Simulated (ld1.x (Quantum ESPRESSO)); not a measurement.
# LDA (PZ) PAW dataset for Zn, fully relativistic all-electron reference.

- Element: zinc
- Generator: ld1.x (Quantum ESPRESSO) 7.5
- Type: PAW
- Functional: LDA (PZ)
- Relativity: fully relativistic
- Frozen core: [Ne]
- Valence charge: 20
- Reference configuration: 3s2 3p6 3d10 4s2 4p0
- Partial waves: 3s (bound): rcut 0.90, rcutus 1.10 bohr; 4s (bound): rcut 0.90, rcutus 1.10 bohr; 3p (bound): rcut 1.25, rcutus 1.55 bohr; 4p (bound, empty): rcut 1.25, rcutus 1.55 bohr; 3d (bound): rcut 0.65, rcutus 0.70 bohr; 3d channel at -0.05 Ry: rcut 0.65, rcutus 0.70 bohr; 4f channel at 0.45 Ry: rcut 0.90, rcutus 1.20 bohr; 4f channel at 1.45 Ry: rcut 0.90, rcutus 1.20 bohr
- Local potential: all-electron potential smoothed inside 0.55 bohr (lloc = -2)
- Core correction: Bessel-smoothed model core inside 0.35 bohr
- Augmentation charge: BESSEL, radius 0.60 bohr

Open shells are filled in proportion to 2j + 1 (rel_dist='average').

All-electron outer shells of the reference configuration (LDA (PZ), scalar-relativistic, ld1.x):

| shell | level (eV) | outermost node (bohr) | outermost maximum (bohr) |
| --- | --- | --- | --- |
| 2s | -1156.18 | 0.07 | 0.19 |
| 2p | -1003.46 | – | 0.15 |
| 3s | -128.62 | 0.28 | 0.59 |
| 3p | -83.26 | 0.25 | 0.59 |
| 3d | -10.42 | – | 0.56 |
| 4s | -6.23 | 0.85 | 2.09 |
| 4p | -1.23 | 0.92 | 3.04 |

(1) Tests: 3s2 3p6 3d10 4s1 4p0; 3s2 3p6 3d10 4s0 4p0; 3s2 3p6 3d9 4s0 4p0; 3s2 3p6 3d8 4s0 4p0; 3s2 3p6 3d10 4s1.5 4p0; 3s2 3p6 3d10 4s0 4p1; 3s2 3p6 3d10 4s1 4p1. Which has the largest error in its energy relative to the reference configuration, and how large is it?

The ghost test of this file was not conclusive.

## Answers

(1) 3s2 3p6 3d8 4s0 4p0, with -22 meV (all-electron minus pseudo) on +132.00 eV.

Timing: the run behind this took 2.4 s of wall time on one thread (processor not recorded).
